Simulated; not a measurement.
# A basis-limit estimate, worked out

An elementary step of CH$_{9}$NOSi, closed shell (CH₆OSi ([CH3][O][SiH3]) + NH₃ → CH₇NOSi ([CH3][O][SiH2][NH2]) + H₂; bonds formed: Si1–N8, H2–H7; bonds broken: Si1–H2, H7–N8). “Start” is the structure reached by relaxing down from the saddle towards the reactants; PBE0-D4/def2-TZVP structures. The saddle:

```
13
angstrom
Si -0.2437 -0.7410 0.5339
H 1.0531 0.6203 0.5657
O -1.1917 0.2914 -0.3218
C -1.1208 1.6899 -0.4465
H -0.0532 -0.7150 2.0072
H -1.0943 -1.9565 0.3184
H 1.6062 -0.2849 0.1555
N 1.3379 -1.3998 -0.2340
H -1.3570 1.9604 -1.4786
H -0.1259 2.0681 -0.1920
H -1.8560 2.1599 0.2128
H 1.3173 -1.4277 -1.2474
H 1.7277 -2.2650 0.1267
```

Program: an electronic-structure code. Basis: def2-TZVPP and def2-QZVPP. Cores are frozen in the correlated methods.

Energies in eV:

| quantity | saddle | start |
| --- | --- | --- |
| Hartree–Fock, triple zeta (X = 3) | -12554.57119 | -12557.03045 |
| Hartree–Fock, quadruple zeta (X = 4) | -12555.06833 | -12557.52211 |
| MP2 correlation, X = 3 | -22.00319 | -21.41874 |
| MP2 correlation, X = 4 | -23.56334 | -22.96431 |
| CCSD(T) correlation, X = 3 | -24.02127 | -23.48894 |

Q: Work out the barrier at the basis limit: extrapolate Hartree–Fock as E(X) = E∞ + A exp(−7.88 √X) and the MP2 correlation as E(X) = E∞ + B X^−2.97 (the exponents that Neese and Valeev fitted for def2-TZVPP and QZVPP), then add CCSD(T) − MP2 in triple zeta.

A: Each step is linear, so take the differences first (saddle − start): Hartree–Fock 2.45926 (X = 3) and 2.45378 (X = 4); MP2 correlation -0.58445 and -0.59903; CCSD(T) correlation -0.53233.
Two points give E∞ = E(4) + w [E(4) − E(3)], with w = 1/(exp(7.88 (2 − √3)) − 1) = 0.1377 for Hartree–Fock and w = 1/((4/3)^2.97 − 1) = 0.7407 for the correlation.
Hartree–Fock: 2.45378 + 0.1377 × (-0.00548) = 2.4530 eV.
MP2 correlation: -0.59903 + 0.7407 × (-0.01458) = -0.6098 eV.
CCSD(T) − MP2: -0.53233 − (-0.58445) = 0.0521 eV.
Sum: 2.4530 + (-0.6098) + 0.0521 = 1.8953 eV, or 43.71 kcal/mol. Plain CCSD(T) in triple zeta gives 1.9269 eV, so the larger basis shifts the result by -0.0316 eV.

No T1 diagnostic of these runs exceeds 0.012.

Labels in which every atom is bracketed show which atoms are joined, not bond orders.

For scale, one of the runs: CCSD(T)/def2-TZVPP, 261 basis functions, launched by `dft run in.yaml --threads 4 --pin off --events-out ev --progress --plain --max-ram 9574MiB`. The run took 2.6 min on 4 CPU threads of an Arm Neoverse V2 (shared host), with 6.2 GiB of host memory at its peak.
